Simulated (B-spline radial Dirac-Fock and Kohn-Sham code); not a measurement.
Bk⁴⁺: non-radiative channels of the 3p3/2 vacancy

System: the Bk⁴⁺ ion, configuration [Rn] 5f7, inside a Watson sphere of charge -4 and radius 2.2 Å (a model of the Madelung potential; inside it an electron's potential energy is raised by 26.2 eV).

Level of theory: independent-particle rates on relativistic LDA orbitals of the hole state (multipoles up to L = 3, Coulomb Auger matrix elements, transition energies from Dirac-Fock); an atomic code on a B-spline grid. Kinetic energies are configuration averages from the vacuum level; the two-hole energies are estimated from single-hole states.

```
transition  kinetic energy (eV)  width (meV)  share (%)
   M3-M4N7                51.98          139        1.2
   M3-M5N6                261.9         2830       24.9
   M3-M5N7                279.4         3450       30.3
   M3-M4O3                325.2          145        1.3
   M3-M5O1                392.5          331        2.9
   M3-M5O2                470.4          359        3.2
   M3-M5O3                551.0          345        3.0
   M3-M5O4                668.6          118        1.0
   M3-M5O5                681.3          177        1.6
   M3-M5O7                809.7          121        1.1
   M3-N3N3               2406.8          139        1.2
   M3-N3N4               2701.7          212        1.9
   M3-N3N5               2761.8          271        2.4
   M3-N3N6               3147.3          211        1.9
   M3-N3N7               3163.4          240        2.1
   M3-N6N7               3902.4          255        2.2
```

Coster-Kronig rates are the weakest part of this model and often come out 1.5 to 2.5 times too large. The listed channels hold 82 % of the non-radiative rate. Summed by principal shells, of 11.4 eV in all: MMN 57.2 %, MNN 18.4 %, MMO 16.6 %, MNO 4.8 %, MMP 2.1 %, MNP 0.5 %.

Values without a named source are computed, but for edge energies of neutral atoms, which are taken from tables.
